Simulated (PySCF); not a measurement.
Si(Cl)(Me)2(NH2) (C₂H₈ClNSi), SMILES N[Si](C)(C)Cl.

Geometry optimised at B3LYP-D3(BJ)/def2-SVP. Other conformers were not sampled.

Two levels are set side by side: TDA-PBE/def2-SVPD (PySCF) and TDA-ωB97X/def2-SVPD (PySCF). Vertical, same geometry. The lowest singlet is HOMO→LUMO 99 % with PBE and HOMO→LUMO 72 %, HOMO→LUMO+1 18 % with the other functional; states are paired by order. Differences are taken from unrounded values.

```tsv
quantity	TDA-ωB97X	TDA-PBE	TDA-PBE minus TDA-ωB97X
lowest singlet excitation (eV)	7.28	5.98	-1.30
lowest triplet excitation (TDA) (eV)	7.00	5.76	-1.24
first bright state (f over 0.05) (eV)	7.28	7.20	-0.08
its oscillator strength	0.06	0.10	0.04
```

Functionals without exact exchange tend to place singlet excitations lower, as here. Differences between two approximate levels are no errors against the true value.

Rough cost on one machine, each run with all the roots and properties that it gave: TDA-ωB97X against TDA-PBE about 5 times.
